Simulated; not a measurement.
Reactions of C2H6GeSe (`[CH3][GeH2][CH]=[Se]`).

Calculated with an electronic-structure code (gas phase, PBE0-D4/def2-TZVP geometries, no zero-point term in ΔE). CBS: MP2 limit from def2 TZ/QZ plus the TZ coupled-cluster correction, frozen cores. This one scheme is used for every species. Elements past krypton have def2 core potentials. For Ge, Se, Te, V outer-core shells are correlated without core-valence functions, which leaves a few kJ/mol of doubt a bond. Scalar relativity is left out up to krypton. Each species was taken in one conformer, which may not be the lowest.

Problem. Order these by ΔE at CCSD(T)/CBS, lowest first. (An estimate is asked.)
A. `[CH3][GeH2][CH]=[Se]` + `BO` → `B[O][GeH2][CH3]` + `C=[Se]`
B. `[CH3][GeH2][CH]=[Se]` + H₂Te → `[Se]=C[TeH]` + `[CH3][GeH3]`
C. `[CH3][GeH2][CH]=[Se]` + `[O]=[V]([OH])([OH])[OH]` → `C[O][V](=[O])([OH])[OH]` + `[GeH3][CH]=[Se]`
D. `[CH3][GeH2][CH]=[Se]` + `OC(O)[SeH]` → `C[Se]C(O)O` + `[GeH3][CH]=[Se]`
E. `[CH3][GeH2][CH]=[Se]` + CH₃SH → `C[S][GeH2][CH3]` + `C=[Se]`

Solution. E (-50.4 kJ/mol), A (-31.7 kJ/mol), B (+2.4 kJ/mol), D (+24.6 kJ/mol), C (+87.3 kJ/mol).

Largest T1 diagnostic: 0.032, for `[O]=[V]([OH])([OH])[OH]`, so its coupled-cluster energy is less sure.

Wall times of runs on species here: PBE0-D4/def2-TZVP vibrational analysis (12 runs), 1.5 s to 2.7 min each. They ran on 2 to 4 threads of various AMD EPYC, Arm Neoverse and Intel Xeon processors (where recorded), plus one NVIDIA H100 GPU for one of the runs. Some shared hosts and GPUs; development build.
